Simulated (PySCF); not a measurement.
**MAt cations for M along the halogens**

PBE0 with double-zeta basis sets in PySCF, for the lowest determinant that a PBE0 search found; no spin–orbit coupling. De refers to high-spin ground-configuration atoms (the charge goes to the atom of lower measured ionisation energy or higher electron affinity, which is not always the lowest computed limit). A positive dipole points towards At; it is taken about the centre of mass and depends on that origin.

```json
{"M": "F", "basis": "def2-SVP", "charged atom": "At+", "state (unpaired electrons)": "doublet (π ↑)", "Re (Å)": "1.977", "ωe (cm⁻¹)": "663", "De (eV)": "n/a", "μ (D)": "2.47"}
{"M": "Cl", "basis": "def2-SVP", "charged atom": "At+", "state (unpaired electrons)": "doublet (π ↑)", "Re (Å)": "2.378", "ωe (cm⁻¹)": "399", "De (eV)": "n/a", "μ (D)": "0.51"}
{"M": "Br", "basis": "def2-SVP", "charged atom": "At+", "state (unpaired electrons)": "doublet (π ↑)", "Re (Å)": "2.508", "ωe (cm⁻¹)": "271", "De (eV)": "n/a", "μ (D)": "0.57"}
{"M": "I", "basis": "def2-SVP", "charged atom": "At+", "state (unpaired electrons)": "doublet (π ↑)", "Re (Å)": "2.695", "ωe (cm⁻¹)": "213", "De (eV)": "n/a", "μ (D)": "-0.36"}
{"M": "At", "basis": "def2-SVP", "charged atom": "At+", "state (unpaired electrons)": "doublet (π ↑)", "Re (Å)": "2.788", "ωe (cm⁻¹)": "178", "De (eV)": "2.66", "μ (D)": "n/a"}
```

The shortest bond is that of AtF⁺ (1.977 Å), the longest that of At₂⁺ (2.788 Å).

Down a group the atoms grow and get heavier, so bonds lengthen and wavenumbers fall; this series shows no clear exception.

These are scalar-relativistic numbers at best; spin–orbit coupling would shift them, the dissociation energy most. States were picked by a PBE0 search and need not be the measured ground states.
